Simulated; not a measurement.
Species: Fr LXVI. Configuration: [Ar] 3d4.

All-electron calculation, Dirac Kohn-Sham, PBE, spin-unpolarised, spherical densities, finite nucleus; open shells fill j = l - 1/2 first; Fermi nuclear charge, rms radius 5.6951 fm. Program: a radial shooting solver on a logarithmic mesh with Libxc functionals.

Energy parts (eV):
| part | energy |
|---|---|
| total | -541416.44 |
| kinetic | 663989.03 |
| electron-nucleus | -1264434.41 |
| Hartree | 65890.21 |
| exchange-correlation | -6861.26 |

Orbitals (lengths in bohr, moments of r in powers of bohr; r(90%) holds 90 % of the orbital's charge):
orbital  occ.  eigenvalue (eV)  r(90%)
1s1/2       2        -105952.9  0.0273
2s1/2       2        -23210.61  0.0963
2p1/2       2        -22567.15  0.0837
2p3/2       4        -19626.53  0.0960
3s1/2       2        -8808.762   0.224
3p1/2       2        -8546.320   0.215
3p3/2       4        -7801.519   0.235
3d3/2       4        -7423.163   0.208
3d5/2       0        -7260.368   0.213

The highest occupied level is 3d3/2 at -7423.2 eV. The density falls to 0.001 e/bohr^3 at r = 0.51 bohr. The electron density at the nucleus is 4.062e+06 e/bohr^3.

Timing: the calculation behind this took 0.07 s on one thread (processor not recorded).
